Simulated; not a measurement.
Results of a calculation; reference values are marked as such.
Species: Np LXXII. Configuration: [Ar] 3d4.

Code: a radial shooting solver on a logarithmic mesh with Libxc functionals. Model: non-relativistic Kohn-Sham, PBE, spin-polarised, spherical densities, point nucleus; open shells are filled with parallel spins first (spin-orbit coupling, left out, can overturn this in heavy ions); relativity is left out, which matters for an element this heavy.

Energy parts (Ry):
| part | energy |
|---|---|
| total | -41688.5314 |
| kinetic | 41686.2481 |
| electron-nucleus | -87610.2627 |
| Hartree | 4710.8228 |
| exchange-correlation | -475.3395 |

Orbitals (lengths in bohr, moments of r in powers of bohr):
| orbital | occ. | eigenvalue (Ry) | <1/r> |
|---|---|---|---|
| 1s up | 1 | -7951.530 | 92.45 |
| 1s down | 1 | -7951.499 | 92.45 |
| 2s up | 1 | -1702.003 | 22.08 |
| 2s down | 1 | -1699.632 | 22.10 |
| 2p up | 3 | -1663.016 | 22.09 |
| 2p down | 3 | -1661.322 | 22.10 |
| 3s up | 1 | -677.2295 | 9.189 |
| 3s down | 1 | -675.3484 | 9.165 |
| 3p up | 3 | -660.7684 | 9.148 |
| 3p down | 3 | -658.6461 | 9.122 |
| 3d up | 4 | -633.2476 | 9.053 |
| 3d down | 0 | -630.3317 | 9.038 |

The highest occupied level is 3d up at -8615.8 eV. Summed over all electrons, <r^2> = 0.3300 bohr^2, which gives a Langevin (diamagnetic) susceptibility term of -0.261 x 10^-6 cm^3/mol.

Cost: the calculation behind this needed 0.1 s of wall time on one thread (processor not recorded).
